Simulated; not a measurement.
Here is a job for the program.
Input:
```yaml
crystal:
  periodic: [false, false, false]
  atoms:
    - {symbol: Ge, position_ang: [-0.12409732, 0.18512273, -0.01177523]}
    - {symbol: H, position_ang: [0.00828555, -0.02144861, 1.52628538]}
basis:
  gaussian:
    orbitals: aug-cc-pVDZ
hamiltonian:
  xc: hf
magnetization: {spin_polarized: true, initial_magnetization: 1}
relax: {}
```

**Question.** What does this run give for the dipole moment, Mulliken (on the basis functions themselves) charges in atom order, number of basis functions?

**Answer.** 
```yaml
dipole_moment: 0.04 D
Mulliken (on the basis functions themselves) charges in atom order: Ge1 0.16, H2 -0.16
number_of_basis_functions: 45
```
